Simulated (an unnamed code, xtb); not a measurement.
One start, two levels: C3H11Si2, drawn as [CH2][C@H](C)[SiH2][SiH3].

```xyz
16

Si    -0.8432     1.8304    -1.4386
C      1.5038    -1.5043     0.9884
C     -0.7636    -0.5538     1.4707
C      0.5675    -0.3223     0.7569
Si     0.3013    -0.0561    -1.0867
H     -0.9973     2.0459    -2.8848
H     -2.1699     1.7218    -0.8141
H     -0.1118     2.9596    -0.8457
H      1.0877    -2.4401     0.5563
H      2.5076    -1.3027     0.5570
H     -0.5892    -0.7122     2.5565
H     -1.2829    -1.4458     1.0580
H     -1.4220     0.3328     1.3547
H      1.0428     0.5914     1.1732
H     -0.4383    -1.1959    -1.6486
H      1.6073     0.0515    -1.7534
```
Charge 0, spin multiplicity 2.

With GFN2-xTB as run in xtb 6.7.1 the first stationary point (minimum) lies 11.1 kcal/mol below the start; the intended bonds are there; point group C1.

### Question
What does PBE-D3(BJ)/def2-TZVP, unrestricted (unnamed code) give from the same start?

### Answer
The same connectivity: the first stationary point (minimum) lies 10.4 kcal/mol below the start; the intended bonds are there; point group C1.
Distances (Å): Si1–Si5 2.357, Si1–H6 1.498, Si1–H7 1.498, Si1–H8 1.499, C2–C4 1.470, C2–H9 1.091, C2–H10 1.089, C3–C4 1.534, C3–H11 1.101, C3–H12 1.101, C3–H13 1.099, C4–Si5 1.934, C4–H14 1.104, Si5–H15 1.499 (the first ones only); angles (°): Si5–Si1–H6 111.9, Si5–Si1–H7 110.7, Si5–Si1–H8 109.9, H6–Si1–H7 108.2, H6–Si1–H8 108.2, H7–Si1–H8 107.9, C4–C2–H9 120.1, C4–C2–H10 121.1, H9–C2–H10 117.9, C4–C3–H11 110.5, C4–C3–H12 110.9, C4–C3–H13 111.8, H11–C3–H12 107.6, H11–C3–H13 108.2 (the first ones only). GFN2-xTB: This xTB method has no spin polarisation; the multiplicity only sets the occupations.
PBE-D3(BJ): Another start of this set ends 30.1 kcal/mol lower at this level (C[SiH]C[SiH2]C; C1).
PBE-D3(BJ): <S²> = 0.75. Bonds are judged by distance (1.2 times the sum of covalent radii, 1.32 for bridging hydrogen, 1.5 where pieces are held stiffly; atoms across a flat four-ring of two O, N, S or halogen bridges, and doubly bridged s-block atoms, are not joined).
